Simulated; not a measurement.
Polarisabilities and homonuclear dispersion coefficients (atomic units). Code: a radial shooting solver on a logarithmic mesh with Libxc functionals. Model: scalar-relativistic Kohn-Sham, exchange-only LDA, spin-polarised, spherical densities, finite nucleus; open shells are filled with parallel spins first (spin-orbit coupling, left out, can overturn this in heavy ions); Fermi nuclear charge, rms radius of each element as measured or else 0.836 A^(1/3) + 0.57 fm. Response by self-consistent Sternheimer equations with the Hartree and adiabatic exchange-only LDA kernel, the relativistic mass of each level held fixed and spin-orbit coupling left out. For heavy and open-shell atoms this level of theory can miss by tens of per cent. "Uncoupled" leaves out the induced potential. Quadrupole and octupole values are given only where no p, d or f shell is open.

Co3+: configuration [Ar] 3d6; alpha1 (bohr^3) 1.945; alpha1, uncoupled 2.407; C6 4.724
P: configuration [Ne] 3s2 3p3; alpha1 (bohr^3) 30.41; alpha1, uncoupled 45.36; C6 232.1; recommended alpha1 25 +/- 1
Br: configuration [Ar] 3d10 4s2 4p5; alpha1 (bohr^3) 24.00; alpha1, uncoupled 36.61; C6 197.2; recommended alpha1 21 +/- 1
Ta: configuration [Xe] 4f14 5d3 6s2; alpha1 (bohr^3) 86.74; alpha1, uncoupled 183.4; C6 1107; recommended alpha1 74 +/- 20
W2+: configuration [Xe] 4f14 5d4; alpha1 (bohr^3) 14.69; alpha1, uncoupled 21.43; C6 89.86
Os+: configuration [Xe] 4f14 5d6 6s1; alpha1 (bohr^3) 27.39; alpha1, uncoupled 48.98; C6 230.7
Sg+: configuration [Rn] 5f14 6d3 7s2; alpha1 (bohr^3) 36.70; alpha1, uncoupled 71.63; C6 399.9
Db2+: configuration [Rn] 5f14 6d2 7s1; alpha1 (bohr^3) 24.25; alpha1, uncoupled 39.14; C6 197.7
W+: configuration [Xe] 4f14 5d4 6s1; alpha1 (bohr^3) 35.18; alpha1, uncoupled 60.57; C6 305.0
Pu: configuration [Rn] 5f6 7s2; alpha1 (bohr^3) 162.7; alpha1, uncoupled 359.7; recommended alpha1 132 +/- 20

Recommended values: Schwerdtfeger and Nagle, table of static dipole polarisabilities (2023 update), measured or computed.

Time and hardware: 10 timed runs behind this needed 0.38 to 2.9 s of wall time each (median 1.5 s), on one thread (processor not recorded).
